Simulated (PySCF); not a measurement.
C2H8BeGe, singlet, at a GFN2-xTB geometry (such geometries of metal compounds can be far from the true shape). Base run: PBE0/6-31G (PySCF).

Here is a job for PySCF.
```python
from pyscf import gto, scf, dft, solvent

mol = gto.Mole()
mol.atom = '''
    Be    0.45534101   -0.64583536   -0.10626901
    C     1.38193252   -1.84655809   -0.93398735
    C     1.41133764   -1.57940415   -2.45521587
    H     1.01809822   -2.87373742   -0.81305108
    H     2.42933344   -1.92029557   -0.61842788
    H     1.85880192   -0.61283739   -2.67818066
    H     0.40850047   -1.58806509   -2.87763739
    H     1.99562684   -2.34306197   -2.97008455
    Ge   -0.71655470    0.88307445    0.84850394
    H    -0.92895700    0.80717409    2.33641647
    H    -0.27920856    2.32197102    0.77977365
    H    -2.15343009    1.08958480    0.44936064
'''
mol.basis = '6-31g'
mol.verbose = 4
mol.build()

mf = dft.RKS(mol)
mf.xc = 'pbe0'
mf.kernel()
mf.analyze()
```

Base: dipole (D) 1.72; HOMO-LUMO gap (eV) 6.86.

A changed run: ΔE vs base (kJ/mol) -13.32; dipole (D) 2.18; HOMO-LUMO gap (eV) 7.03.

Question: Which change was made?
A) model = IEF-PCM; solvent = 2-propanol
B) model = IEF-PCM; solvent = dimethylsulfoxide; r_probe = 0.5
C) model = IEF-PCM; solvent = dimethylsulfoxide; vdw_scale = 1.1
D) model = ddCOSMO; solvent = dimethylsulfoxide
E) model = IEF-PCM; solvent = chloroform

Answer: A, model = IEF-PCM; solvent = 2-propanol

The base is the gas phase, so ΔE is the electrostatic part of solvation at a fixed geometry, without cavity and dispersion terms.
